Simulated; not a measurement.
Input file:

```yaml
crystal:
  periodic: [false, false, false]
  atoms:
    - { symbol: Ge, position_ang: [0.241276, 1.268903, -1.15988] }
    - { symbol: C, position_ang: [-0.256994, -0.193893, 0.037148] }
    - { symbol: "N", position_ang: [-1.323879, -0.909807, 0.130067] }
    - { symbol: Si, position_ang: [-0.008522, -1.371129, 1.365632] }
    - { symbol: H, position_ang: [1.558261, 0.916959, -1.864962] }
    - { symbol: H, position_ang: [0.474244, 2.594958, -0.376788] }
    - { symbol: H, position_ang: [-0.850503, 1.481378, -2.234982] }
    - { symbol: H, position_ang: [-0.325688, -0.970666, 2.765796] }
    - { symbol: H, position_ang: [0.654016, -2.685516, 1.133866] }
magnetization:
  spin_polarized: true
basis:
  gaussian: { orbitals: def2-SVP }
hamiltonian:
  xc: pbe
md:
  timestep: 0.5
  n_steps: 150
  ensemble: nvt_langevin
  temperature: 1500.0
  initial_velocities: maxwell_boltzmann
  seed: 299032
  friction: 0.02
```

Launched with:

```bash
$ dft run input.yaml --threads 2 --pin off --max-ram 3072MiB --backend cpu --events-out ev --progress --plain --runs-dir out
```

Hardware: 2 threads of Arm Neoverse N1, with other jobs on the host.

Roughly how long does this run take, and how much memory?

12 min, with a peak of 0.19 GiB, for 151 ionic steps.
